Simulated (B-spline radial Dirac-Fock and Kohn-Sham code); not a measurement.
Level of theory: Dirac-Fock ΔSCF + Breit + QED; a B-spline atomic structure program. Free neutral atoms.

Question: Order these X-ray lines by photon energy, lowest first.
A. Am Kα1
B. Ir Kβ3
C. Tm Kα1
D. Tm Kβ2''
E. Th Kβ3
F. Tl Kβ2''

Answer: C (50738.6 eV), D (59000.9 eV), B (73194.2 eV), F (84797.3 eV), E (104804.6 eV), A (106460.0 eV).

Values without a named source are computed, but for edge energies of neutral atoms, which are taken from tables.
